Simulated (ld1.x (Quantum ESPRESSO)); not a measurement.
Building the PAW potential for polonium (Po) (LDA (PZ), scalar-relativistic).

Input for ld1.x (Quantum ESPRESSO) 7.5:

```
&input
   title='Po', zed=84., rel=1, dft='PZ', iswitch=3,
   config='[Xe] 4f14 5d10 6s1.5 6p4.5 6d-2',
   nld=3, rlderiv=2.00, eminld=-3.0, emaxld=5.0, deld=0.02
 /
 &inputp
   pseudotype=3, lpaw=.true., tm=.true., lloc=-1, rcloc=1.75,
   nlcc=.true., new_core_ps=.true., rcore=1.60,
   which_augfun='GAUSS', rmatch_augfun=1.15,
   file_pseudopw='Po.UPF', file_wfcaegen='ae.wfc', file_wfcncgen='nc.wfc', file_beta='beta', file_chi='chi', file_wfcusgen='us.wfc'
 /
6
6S  1  0   1.50   0.00  1.45  1.85  0.0
6S  1  0   0.00   2.00  1.45  1.85  0.0
6P  2  1   4.50   0.00  1.35  1.75  0.0
6P  2  1   0.00  -0.10  1.35  1.75  0.0
6D  3  2  -2.00   0.30  1.35  1.75  0.0
6D  3  2  -2.00   2.45  1.35  1.75  0.0
 &test
   configts(1)='6s1.5 6p4.5'
 /
```

Command:

```bash
ld1.x < Po.in > Po.out
```

The program printed (shortened: banner, matrices, multipoles, cross overlaps and the repeated all-electron block are left out):

```
[... start of the log left out ...]
     s(4F/4F) =  1.000000  <r> =   0.4290  <r2> =    0.2191  r(max) =   0.3351
     s(5D/5D) =  1.000000  <r> =   1.1737  <r2> =    1.5879  r(max) =   0.9942
     s(6S/6S) =  1.000000  <r> =   2.0375  <r2> =    4.6875  r(max) =   1.7668
     s(6P/6P) =  1.000000  <r> =   2.7761  <r2> =    8.8774  r(max) =   2.2686

     ------------------------ End of All-electron run ------------------------

     --------------------- Generating PAW atomic setup --------------------

      Generating local potential from pseudized AE potential:
      Matching radius rcloc =   1.7500

      Local pseudo, rcloc= 1.767 Estimated cut-off energy=     8.06 Ry

      Computing core charge for nlcc:

       r > 1.62 : true rho core
      Core charge pseudized with two Bessel functions
      Integrated core pseudo-charge :  19.12
      Wfc-us  6S rcutus= 1.857  Estimated cut-off energy=    13.16 Ry
      Wfc-us  6S rcutus= 1.857  Estimated cut-off energy=    19.02 Ry
      Wfc-us  6P rcutus= 1.767  Estimated cut-off energy=    22.15 Ry
      Wfc-us  6P rcutus= 1.767  Estimated cut-off energy=    22.50 Ry
      Wfc-us  6D rcutus= 1.767  Estimated cut-off energy=    66.19 Ry
      Wfc-us  6D rcutus= 1.767  Estimated cut-off energy=    31.51 Ry

     Required augmentation: GAUSS   radius:    1.150000
     Message from routine us2paw:
     GAUSS augmentation functions are ususally harder than BESSEL; use BESSEL instead unless you have discontinuity in local potential

 %%%%%%%%%%%%%%%%%%%%%%%%%%%%%%%%%%%%%%%%%%%%%%%%%%%%%%%%%%%%%%%%%%%%%%%%%%%%%%
     Error in routine new_paw_hamiltonian (1):
     negative rho
 %%%%%%%%%%%%%%%%%%%%%%%%%%%%%%%%%%%%%%%%%%%%%%%%%%%%%%%%%%%%%%%%%%%%%%%%%%%%%%

     stopping ...
```

The run stopped because the spherical valence density built from the smooth waves and the augmentation charge turned negative at some radius.

The run took about 0.14 s on one core of a shared server CPU.
